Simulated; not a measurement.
A nudged elastic band was laid between two geometries of H2 + H4O3SSn (11 atoms, charge 0, multiplicity 1).

Theory: RKS BLYP-D4/def2-SVP.

| Quantity | Value |
| --- | --- |
| movable images | 5 |
| climbing image | yes |
| spring | 5.0 eV/Å² |
| optimiser | quadratic models (default) |
| start path | through a guess of the saddle point |
| force threshold | 0.05 eV/Å |
| iteration limit | 60 |
| end points | relaxed |

First end point:

```xyz
11
Properties=species:S:1:pos:R:3
Sn -0.562 0.208 0.134
S 0.851 1.565 1.597
O 0.279 -1.367 -0.800
O -1.939 -0.523 1.407
O -1.317 1.234 -1.429
H 3.416 -0.838 -0.907
H 2.673 -1.009 -0.806
H 0.144 1.106 2.674
H 0.332 -1.167 -1.759
H -2.315 -1.349 1.034
H -1.562 2.139 -1.145
```

Last end point:

```xyz
11
Properties=species:S:1:pos:R:3
Sn -0.046 -0.587 -0.298
S 1.498 1.095 1.986
O -1.373 -1.278 -1.670
O -1.056 -1.067 1.374
O -0.128 1.416 -0.665
H 2.592 1.399 1.230
H 1.528 -1.255 -0.539
H 0.691 1.857 1.179
H -0.907 -1.652 -2.446
H -1.878 -1.507 1.067
H -0.922 1.578 -1.218
```

(1) Which bonds break or form, and what moves?

(2) Give the energies along the band, and the barrier.

(3) What is the geometry of the highest image?

The band took 20 iterations and about 3 core-minutes.

Results:

(1) Bonds broken: H6–H7. Bonds formed: Sn1–H7, S2–H6. H2 + H4O3SSn becomes H2S + H4O3Sn.

(2) The forces met the threshold. The highest image is number 4 of 0 to 6, 1.65 eV above the first end and 1.35 eV above the last; the last end lies 0.30 eV above the first. Neighbouring images differ by up to 1.5 eV, so the band resolves the path poorly. A vibrational analysis at the climbing image gives one clearly imaginary mode, 1270i cm⁻¹: a first-order saddle point. The orbitals stay closed-shell, which can raise the energy where a bond breaks towards radicals; this wasn't checked here.

```tsv
image	path coordinate (Å)	energy (eV)	H6–H7 (Å)	Sn1–H7 (Å)	S2–H6 (Å)
0	0.00	0.00	0.77	3.58	4.32
1	1.40	0.05	0.77	3.24	3.46
2	2.80	0.08	0.77	3.39	3.50
3	4.20	0.17	0.77	3.01	2.65
4	5.60	1.65	1.09	2.02	1.65
5	7.35	0.51	2.30	1.73	1.36
6	9.10	0.30	3.36	1.73	1.36
```

(3) 
```xyz
11
Properties=species:S:1:pos:R:3
Sn -0.218 -0.194 -0.141
S 1.486 0.514 1.905
O -0.465 -1.901 -1.205
O -1.853 -0.465 1.015
O -0.509 1.625 -0.961
H 1.971 0.169 0.364
H 1.737 -0.126 -0.654
H 1.255 1.803 1.515
H 0.271 -1.986 -1.847
H -2.247 -1.323 0.747
H -1.430 1.885 -0.739
```

Run time: 100 s on 2 threads of AMD EPYC 9R45 96-Core Processor (Zen 5), with other jobs on the host, peak memory 0.19 GiB.
